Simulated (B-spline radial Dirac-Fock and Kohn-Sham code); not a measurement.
Level of theory: Dirac-Fock ΔSCF + Breit + QED; a radial atomic solver. Free atoms and ions in their tabulated ground configurations, energies from the vacuum level.

**Question.** Order these levels by binding energy, lowest first.
A. Se³⁺ 3d3/2
B. Bk 5d3/2
C. Nd⁺ 4d5/2
D. Ir⁴⁺ 4f5/2
E. Co²⁺ 3p1/2
F. Dy⁵⁺ 5p

**Answer.** F (90.77 eV), E (98.44 eV), A (101.9 eV), D (123.1 eV), C (131.0 eV), B (139.2 eV).

Values without a named source are computed, but for edge energies of neutral atoms, which are taken from tables.
